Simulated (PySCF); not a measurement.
A series of derivatives of C[S][GeH3]

Parent skeleton `[CH3:1][S:2][GeH3:3]`; one hydrogen on atom 3 is replaced by X. Hydrogens on one atom are averaged.

Theoretical values (PySCF): PBE0-D3(BJ)/def2-SVP geometry, σ from GIAO-PBE0/pcSseg-1. One conformer, one averaged value for each set of equivalent atoms, no solvent, relativity neglected.

Shifts are taken against calculated references (same method and geometry level): $^{13}$C (σ = 184.41 ppm) and $^{1}$H (σ = 31.27 ppm) vs TMS; $^{33}$S (σ = 495.66 ppm) vs CS2; $^{73}$Ge (σ = 1330.28 ppm) vs GeMe4.

Parent (X = H): C1 16.3, S2 -215.4, Ge3 -148.3, H(C1) 1.94, H(Ge3) 4.57 ppm. Effects are Δδ = δ(X) − δ(H), positive for deshielding.

Known members:
| X | C1 | S2 | Ge3 | H(C1) | H(Ge3) |
| --- | --- | --- | --- | --- | --- |
| NH2 | -3.7 | +39.3 | +128.2 | +0.22 | +0.69 |

Four more derivatives gave (Δδ, ppm):
```
compound    C1     S2     Ge3  H(C1)  H(Ge3)
       1  -2.4  +16.1   +12.1  +0.28   +0.25
       2  -1.1  +35.8  +114.8  +0.10   -0.13
       3  -2.4  +88.9  +182.2  +0.21   +1.24
       4  +0.8  +23.3   +78.3  +0.04   +0.53
```

Q: Their substituents are COOCH3, Cl, PH2, cPr. Which is which?

A: 1: X = COOCH3 (CO[C](=O)[GeH2][S]C); 2: X = cPr (C[S][GeH2][CH]1CC1); 3: X = Cl (C[S][GeH2][Cl]); 4: X = PH2 (C[S][GeH2][PH2]).

Timing: 6 timed runs behind this (PBE0/pcSseg-1 NMR shielding; inputs of 9 to 16 atoms) needed 11 to 64 s of wall time each (median 15 s), on one thread of Arm Neoverse N1 or Arm Neoverse V2. The hosts were shared with other jobs, which can slow a run.
